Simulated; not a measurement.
Values are calculated unless marked as measured or tabulated.
Species: the cobalt ion Co+. Configuration: [Ar] 3d8.

Level of theory: non-relativistic Kohn-Sham, r2SCAN, spin-unpolarised, spherical densities, point nucleus; meta-GGA in the generalised Kohn-Sham scheme (a radial shooting solver on a logarithmic mesh with Libxc functionals).

Energy parts (Ry):
| part | energy |
|---|---|
| total | -2764.69927 |
| kinetic | 2762.58759 |
| electron-nucleus | -6582.50487 |
| Hartree | 1173.43937 |
| exchange-correlation | -118.22135 |

Orbitals (lengths in bohr, moments of r in powers of bohr):
orbital	occ.	eigenvalue (Ry)	<r^4>	<r>
1s	2	-554.4601	0.00004822	0.05692
2s	2	-65.74042	0.01077	0.2582
2p	6	-56.98113	0.007972	0.2261
3s	2	-7.80404	0.8383	0.7873
3p	6	-5.15568	1.170	0.8284
3d	8	-0.89774	9.069	1.125
4s	0	-0.76076	136.0	2.810
4p	0	-0.42097	434.9	3.697

The highest occupied level is 3d at -12.214 eV. The density falls to 0.001 e/bohr^3 at r = 3.40 bohr.

The run behind this needed 0.05 s on one thread (processor not recorded).
